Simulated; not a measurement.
Results of a calculation; reference values are marked as such.
Eu, 63 electrons, occupied as [Xe] 4f7.25 6s1.75 (fractional occupations, a model configuration). Code: a radial shooting solver on a logarithmic mesh with Libxc functionals. Model: scalar-relativistic Kohn-Sham, r2SCAN, spin-unpolarised, spherical densities, finite nucleus; meta-GGA in the generalised Kohn-Sham scheme; Fermi nuclear charge, rms radius 5.1115 fm.

Unscreened Slater integrals over Kohn-Sham orbitals (cm^-1).

| integral | value |
|---|---|
| F0(4f,4f) | 210510 |
| F2(4f,4f) | 95591 |
| F4(4f,4f) | 59200 |
| F6(4f,4f) | 42383 |
| F0(4f,6s) | 57629 |
| G3(4f,6s) | 2144.7 |
| F0(4f,5p) | 141520 |
| F2(4f,5p) | 50517 |
| G2(4f,5p) | 29565 |
| G4(4f,5p) | 21977 |
| F0(4f,5s) | 159510 |
| G3(4f,5s) | 32995 |
| F0(6s,6s) | 44415 |
| F0(6s,5p) | 55971 |
| G1(6s,5p) | 3414.6 |
| F0(6s,5s) | 56642 |
| G0(6s,5s) | 1765.7 |
| F0(5p,5p) | 120900 |
| F2(5p,5p) | 64900 |
| F0(5p,5s) | 129970 |
| G1(5p,5s) | 86576 |
| F0(5s,5s) | 141970 |

Derived for the open shells (J is the average intra-shell exchange parameter used in DFT+U). 4f: F4/F2 = 0.619, F6/F2 = 0.443, J = (286 F2 + 195 F4 + 250 F6)/6435 = 7689 cm^-1.

Run time: the calculation behind this took 0.39 s on one thread (processor not recorded).
